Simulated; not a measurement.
Trial structure: [AsH4]+, start shape: tetrahedral.

```xyz
5

As     0.0000     0.0000     0.0000
H      0.0000     0.0000     1.4669
H      1.3830     0.0000    -0.4890
H     -0.6915     1.1977    -0.4890
H     -0.6915    -1.1977    -0.4890
```
Charge +1, spin multiplicity 1.

### Question
Describe the outcome of relaxing it with frozen-core CCSD(T)/def2-TZVP, restricted.

### Answer
After 3 energy evaluations the energy has fallen by 0.42 kcal/mol and the intended bonds are there, in a shape that is tetrahedral. The end point (Td): minimum.

Final distances As1–H2 1.487 Å, As1–H3 1.487 Å, As1–H4 1.487 Å, As1–H5 1.487 Å; angles at As1 109, 109, 109, 109, 109, 109°.

Bonds are judged by distance (1.2 times the sum of covalent radii, 1.32 for bridging hydrogen, 1.5 where pieces are held stiffly; atoms across a flat four-ring of two O, N, S or halogen bridges, and doubly bridged s-block atoms, are not joined).
